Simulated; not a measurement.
Two members of one family ((X3Ge)2Y), computed with an electronic-structure code in the gas phase. The two geometries come from different levels. Binding counts from free atoms in the multiplicity of their measured ground term, without zero-point energy. The structures are stationary points that may keep the symmetry of their start.

First: (H3Ge)2NH (singlet, charge 0, PBE0-D4/def2-SVP geometry).

Cartesian coordinates in Å:
```
Ge 0.224 -1.408 0.818
H -0.643 -2.682 0.807
H 1.525 -1.621 0.024
H 0.579 -1.061 2.284
N -0.701 -0.074 -0.038
Ge 0.018 1.404 -0.853
H -0.990 1.915 -1.902
H 1.326 0.947 -1.522
H 0.333 2.554 0.134
H -1.671 0.026 0.249
```

```
               level  HOMO (eV)  LUMO (eV)  gap (eV)  binding per atom (eV)
 r2SCAN-D4/def2-TZVP      -5.98      -0.43      5.55                   2.86
r2SCAN-D4/def2-TZVPD      -6.00      -0.59      5.41                   2.86
    B97M-V/def2-TZVP      -6.15      -0.66      5.49                   2.91
      B3LYP-D4/6-31G      -6.44      -0.02      6.42                   2.78
    PBE0-D4/def2-SVP      -6.93       0.37      7.30                   2.82
```

Second: (H3Ge)2CH2 (singlet, charge 0, r2SCAN-D4/def2-SVP geometry).

Cartesian coordinates in Å:
```
Ge 0.790 -1.347 -0.575
H 0.475 -2.852 -0.609
H 2.096 -1.129 0.208
H 0.988 -0.847 -2.015
C -0.671 -0.361 0.277
Ge -0.375 1.570 0.403
H 0.881 1.853 1.243
H -0.175 2.162 -1.001
H -1.583 2.256 1.066
H -0.827 -0.763 1.292
H -1.599 -0.542 -0.291
```

Question: Estimate the same table for the second.

Answer: 
| level | HOMO (eV) | LUMO (eV) | gap (eV) | binding per atom (eV) |
| --- | --- | --- | --- | --- |
| r2SCAN-D4/def2-TZVP | -7.57 | 0.06 | 7.63 | 3.06 |
| r2SCAN-D4/def2-TZVPD | -7.56 | -0.16 | 7.39 | 3.06 |
| B97M-V/def2-TZVP | -7.67 | -0.28 | 7.39 | 3.10 |
| B3LYP-D4/6-31G | -8.18 | 0.44 | 8.62 | 3.01 |
| PBE0-D4/def2-SVP | -8.48 | 0.75 | 9.22 | 3.04 |

Run times: 20 timed runs behind this (inputs of 10 to 11 atoms) needed 1.1 to 27 s of wall time each (median 6.3 s), on 4 threads of Arm Neoverse V1 or Intel Xeon at 2.5 GHz. Among them: B3LYP-D4/6-31G single point (2 runs, 10 to 11 atoms), 1.1 to 2 s each; PBE0-D4/def2-TZVP single point (2 runs, 10 to 11 atoms), 2.3 to 3.8 s each; r2SCAN-D4/def2-SVP relaxation (11 atoms), 8 s; PBE0-D4/def2-SVP relaxation (10 atoms), 27 s. Each time covers all that its run computed. The hosts were shared with other jobs. The program was a development build.
